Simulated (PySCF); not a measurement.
This PySCF input asks for the NMR shieldings of SMILES N#[C][GeH2][S][C@@H]1C[C@H]1C#N, C5H6GeN2S; the geometry comes from GFN2-xTB.

```python
import basis_set_exchange as bse
import numpy as np
from pyscf import gto, dft
from pyscf.prop import nmr

atoms = """
N     2.522138    2.021847    0.457064
C     2.426953    0.901998    0.240344
Ge    2.200874   -0.962752   -0.187789
S     0.448648   -1.180291   -1.512649
C    -0.829469   -0.729373   -0.319087
C    -2.012369    0.036535   -0.800662
C    -0.993015    0.721744    0.074214
C    -1.310477    0.996000    1.431513
N    -1.565468    1.184290    2.530999
H     2.007244   -1.670462    1.129036
H     3.438154   -1.410581   -0.906798
H    -0.982454   -1.482747    0.443545
H    -2.977192   -0.199926   -0.376164
H    -2.040363    0.328296   -1.839469
H    -0.337620    1.453414   -0.386009
"""
names = dict.fromkeys(["N", "C", "Ge", "S", "H"], "pcSseg-1")
basis = {el: gto.basis.parse(bse.get_basis(n, elements=[el], fmt="nwchem")) for el, n in names.items()}
mol = gto.M(atom=atoms, basis=basis, charge=0, verbose=0)
mf = dft.RKS(mol, xc="PBE0")
mf.grids.level = 2
mf.grids.alignment = dft.numint.BLKSIZE   # the property module wants whole blocks of grid points
mf.conv_tol = 1e-9
mf.kernel()

calc = nmr.RKS(mf)   # GIAO
C = mf.mo_coeff
Co = C[:, mf.mo_occ > 0]
resp = mf.gen_response(singlet=True, hermi=2)
def vind(x):   # induced exchange potential for any number of trial vectors
    d = np.einsum("pi,xij,qj->xpq", C, 2 * x.reshape(-1, C.shape[1], Co.shape[1]), Co, optimize=True)
    return np.einsum("xpq,pi,qj->xij", resp(d - d.transpose(0, 2, 1)), C, Co, optimize=True).ravel()
mo1, _ = nmr.rhf.solve_mo1(calc, with_cphf=vind)
sigma = calc.kernel(mo1)
for i, s in enumerate(sigma):   # ppm
    w = np.linalg.eigvalsh((s + s.T) / 2)
    print("%2d %-2s iso %8.1f  s11 %8.1f  s22 %8.1f  s33 %8.1f" % (i, mol.atom_pure_symbol(i), w.mean(), *w))
```

Q: Give the expected output.

A: 
```
 0 N  iso    -97.7  s11   -305.9  s22   -285.9  s33    298.7
 1 C  iso     64.3  s11    -53.3  s22    -43.7  s33    290.1
 2 Ge iso   1475.4  s11   1369.9  s22   1449.0  s33   1607.3
 3 S  iso    594.5  s11    449.0  s22    539.8  s33    794.7
 4 C  iso    160.3  s11    128.7  s22    148.6  s33    203.7
 5 C  iso    167.0  s11    139.4  s22    163.0  s33    198.8
 6 C  iso    177.7  s11    140.2  s22    170.2  s33    222.8
 7 C  iso     62.6  s11    -55.8  s22    -50.2  s33    293.9
 8 N  iso    -29.2  s11   -207.1  s22   -187.4  s33    306.9
 9 H  iso     26.5  s11     20.5  s22     21.3  s33     37.5
10 H  iso     26.8  s11     19.6  s22     21.2  s33     39.5
11 H  iso     29.3  s11     22.0  s22     28.2  s33     37.7
12 H  iso     30.2  s11     24.6  s22     26.2  s33     39.8
13 H  iso     30.5  s11     24.5  s22     28.0  s33     38.9
14 H  iso     29.8  s11     24.7  s22     27.5  s33     37.2
```

These numbers come from an equivalent density-fitted implementation of the same equations, which agrees with the script to about 0.01 ppm for H and up to a few tenths of a ppm for heavy atoms, so last digits may differ.

Relativistic effects, spin–orbit coupling among them, are left out; they matter for Ge and for the light atoms bonded to it.

Size and cost of the density-fitted run: 214 basis functions, 99 s wall time on 1 thread of an Arm Neoverse N1, shared host; peak memory 0.95 GiB.
